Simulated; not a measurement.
Born–Oppenheimer molecular dynamics of ClGaH6Si (9 atoms, charge 0, multiplicity 1). It starts at the highest image of a converged band, a first-order saddle point between two minima.

Method: RKS r2SCANh/def2-mTZVP.

```yaml
ensemble: NVE (velocity Verlet)
time_step: 0.5 fs
steps_asked: 200
starting_velocities_drawn_for: 100 K
seed: 11996
```

First frame:

```xyz
9
Properties=species:S:1:pos:R:3
Ga -0.753 -0.454 -1.025
Si 0.652 -0.164 1.067
H 0.084 -1.078 -2.174
H -2.239 -0.641 -0.617
H 0.030 1.143 -0.328
Cl -0.535 2.020 -1.423
H 1.999 0.461 1.011
H -0.085 0.348 2.249
H 0.847 -1.635 1.240
```

Problem. What does the run give?

Solution. The run went to its last step.

| Item | Value |
| --- | --- |
| steps done | 200 |
| time covered | 100 fs |
| mean temperature over the second half | 314 K |
| spread of the potential energy over the second half | 6.7 meV per atom |
| mean potential energy of the second half above the start | -21.5 meV per atom |

The conserved energy stayed within 0.023 meV per atom of its start (net change 0.0043 meV per atom), so the integration is sound. The kinetic energy rose, since the run started high on the potential surface and went downhill. It ends in pieces (ClH + GaH5Si), so much of that is their flight and rotation, not heat. A run of 0.1 ps of so small a system gives no equilibrium averages. The orbitals stay closed-shell, which can raise the energy where a bond breaks towards radicals; this wasn't checked here.

Problem. What happens to the structure?

Solution. Between its relaxed ends the band would form Si2–H5 and break Ga1–Si2, H5–Cl6. These pairs go: Si2–H5 2.01 → 4.47 Å, Ga1–Si2 2.54 → 2.39 Å, H5–Cl6 1.51 → 1.30 Å. In the last frame they stand as before the step (other bonds may differ from the relaxed reactants and products). Also parted: Ga1–H5 1.91 → 3.91 Å, Ga1–Cl6 2.52 → 3.13 Å. It ends as ClH + GaH5Si. Pairs count as bonded within 1.25 times the sum of covalent radii (0.12 Å more for H–H). Another seed would give other details.

Problem. How do temperature and energy run in time?

Solution. 
```tsv
time (fs)	T (K)	potential energy less start (eV)	conserved less start (meV/atom)
0	100	0.000	0.00
5	68	0.029	0.02
10	55	0.041	0.01
15	70	0.027	0.01
20	89	0.010	0.02
25	136	-0.032	0.01
30	176	-0.068	0.01
35	230	-0.118	0.02
40	327	-0.205	0.01
45	438	-0.306	0.01
50	500	-0.362	0.00
55	434	-0.302	0.01
60	343	-0.220	0.01
65	272	-0.155	0.01
70	249	-0.135	0.02
75	277	-0.161	0.00
80	275	-0.158	0.02
85	290	-0.171	0.01
90	296	-0.177	0.01
95	295	-0.176	0.01
100	301	-0.182	0.00
```

Run time: 12 min on 4 threads of Arm Neoverse N1, with other jobs on the host, peak memory 0.24 GiB.
